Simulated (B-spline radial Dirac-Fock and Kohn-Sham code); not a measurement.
## How the binding energies of Cm³⁺ add up

System: curium as Cm³⁺, configuration [Rn] 5f7; nuclear rms radius 5.8153 fm (A = 247).

Method: ΔSCF Dirac-Fock with Breit, self-energy and vacuum polarisation, finite nucleus, configuration average. Computed with a radial finite-basis atomic code. Correlation energy is missing from these numbers. Energies are counted from the vacuum level.

All terms are in eV, carry their sign (relaxation lowers the binding energy) and add up to the binding energy; ⟨r⟩ is the mean radius of the orbital in the initial state.

```
subshell  −ε (Koopmans)  relaxation    Breit  self-energy  vacuum polarisation  binding energy  ⟨r⟩ (bohr)
       K       129229.1     -109.08  -557.44      -406.77               108.31        128264.1       0.013
      L1        24753.4      -65.53   -70.73       -68.51                17.72         24566.4       0.053
      L2        23880.5      -71.68  -117.15        -7.49                 2.43         23686.6       0.043
      L3        19136.2      -64.72   -60.35        -6.37                -0.51         19004.2       0.053
      M1         6443.7      -37.65   -14.24       -16.11                 4.18          6379.8       0.138
      M2         6046.1      -39.37   -23.97        -2.19                 0.64          5981.2       0.129
      M3         4930.1      -35.52   -11.51        -1.72                -0.16          4881.2       0.148
      M4         4310.4      -39.41   -10.39         0.98                -0.18          4261.4       0.128
      M5         4091.2      -38.17    -6.87         0.43                -0.17          4046.5       0.134
      N1         1750.6      -18.11    -3.34        -4.36                 1.14          1725.9       0.298
      N2         1567.7      -18.33    -5.75        -0.51                 0.17          1543.3       0.296
      N3         1266.9      -16.30    -2.35        -0.39                -0.05          1247.8       0.332
      N4          976.9      -16.68    -1.79         0.30                -0.06           958.7       0.328
      N5          922.1      -16.09    -0.93         0.16                -0.05           905.2       0.338
      N6          539.7      -17.12    -0.08         0.27                -0.04           522.7       0.324
      N7          525.0      -16.80     0.30         0.21                -0.04           508.7       0.330
      O1          432.9       -7.58    -0.76        -1.11                 0.29           423.8       0.618
      O2          357.3       -7.26    -1.28        -0.10                 0.04           348.7       0.640
      O3          283.0       -6.14    -0.43        -0.07                -0.02           276.3       0.716
      O4          169.0       -5.29    -0.22         0.08                -0.02           163.6       0.793
      O5          157.6       -4.96    -0.05         0.05                -0.01           152.7       0.820
    O6,7          37.45       -2.54     0.11         0.04                -0.01           35.05       1.199
      P1          90.68       -1.42    -0.15        -0.23                 0.06           88.94       1.365
      P2          65.78       -1.21    -0.22        -0.02                 0.01           64.35       1.496
      P3          52.41       -0.78    -0.06         0.00                 0.00           51.56       1.718
```

For the deepest level, K (1s), the Breit terms make up -0.435 % of the binding energy, QED -0.233 % and orbital relaxation -0.085 %.

Spin-orbit splittings: 2p 4682.4 eV, 3p 1100.0 eV, 3d 215.0 eV, 4p 295.5 eV, 4d 53.53 eV, 4f 13.97 eV, 5p 72.37 eV, 5d 10.93 eV.

Going to the tabulated ground configuration of the next ion removes an electron from O6,7 (5f), computed at 35.05 eV. NIST lists 37.7 ± 0.4 eV as the ionisation energy of this species (semi-empirical), +2.65 eV from the computed value. Where a p, d or f shell is open in either ion the computed value averages over both j values and all terms, while the table refers to the lowest levels; that difference holds spin-orbit splitting (largest in heavy or highly charged ions), term energies where several electrons share open shells, and correlation, and it can reach 10 % or more.
